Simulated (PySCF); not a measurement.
What settings do to a single point of Gd(Cp)(COT)

The sound run of Gd(Cp)(COT) (singlet in the valence; each metal's 4f electrons, 7 of them, lie in its core potential, out of spins and levels) uses PySCF 2.14.0, RKS PBE, Gd lcecp-1-SVP with ECP53, C def2-SVP, H def2-SVP; non-relativistic Hamiltonian with scalar-relativistic core potentials where named; density fitting; no spin-orbit coupling, grid (50, 194), threshold 1e-8 Eh and 55 cycles, at the relaxed geometry:

```xyz
27

Gd    0.0006    0.0000    0.0397
C     1.2145    0.0000    2.4645
C     0.3751    1.1551    2.4638
C    -0.9828    0.7139    2.4628
C    -0.9828   -0.7139    2.4628
C     0.3751   -1.1551    2.4638
H     2.3128    0.0000    2.4920
H     0.7144    2.1998    2.4911
H    -1.8714    1.3595    2.4887
H    -1.8714   -1.3595    2.4887
H     0.7144   -2.1998    2.4911
C     1.8637    0.0000   -1.7765
C     1.3179   -1.3179   -1.7764
C     0.0001   -1.8636   -1.7758
C    -1.3178   -1.3179   -1.7752
C    -1.8635    0.0000   -1.7753
C    -1.3178    1.3179   -1.7752
C     0.0001    1.8636   -1.7758
C     1.3179    1.3179   -1.7764
H     2.9625    0.0000   -1.6987
H     2.0949   -2.0948   -1.6983
H     0.0001   -2.9624   -1.6973
H    -2.0947   -2.0948   -1.6964
H    -2.9623    0.0000   -1.6961
H    -2.0947    2.0948   -1.6964
H     0.0001    2.9624   -1.6973
H     2.0949    2.0948   -1.6983
```

There Gd1 has a Mulliken charge of 0.47 e and the dipole about the centre of mass is 1.08 D. Each run below changes one thing and starts from free metal ions and neutral atoms unless it says otherwise; with 55 cycles, smearing, a level shift and second-order steps follow where DIIS fails, and their cycles count. Energy shifts count from the sound run. On f atoms grids over 110 angular points are at least (60, 302).

```tsv
change	outcome	cycles	energy shift (eV)	largest force component (eV/Å)	charge on Gd1 (e)	dipole about the centre of mass (D)
start from a density of up to 30 smeared cycles (not counted)	converged	8	0.0000	0.01	0.47	1.08
grid (15, 26)	converged	10	1.77	1.01	0.49	1.06
threshold 0.001	converged	6	0.0001	0.02	0.47	1.07
all coordinates × 1.05	converged	11	2.14	1.64	0.68	1.35
```

Task: How does the run with this change end: H10 put 0.8 Å from Gd1, limit 60 cycles?

Result: outcome converged, cycles 14, energy shift (eV) 37.68, largest force component (eV/Å) 97.78, charge on Gd1 (e) 0.66, dipole about the centre of mass (D) 4.29.

Unsound on purpose, so not properties of the compound: H10 put 0.8 Å from Gd1, limit 60 cycles; grid (15, 26).

Forces carry noise of the integration grid, about 0.01 to 0.03 eV/Å.

An lcecp potential fixes the number of 4f electrons, so in runs with it no electron can move into or out of that shell.

Time and hardware: 7 timed runs behind this (inputs of 27 atoms) took 12 s to 2.5 min of wall time each (median 19 s), on 8 threads of Arm Neoverse V1. The hosts were shared with other jobs.
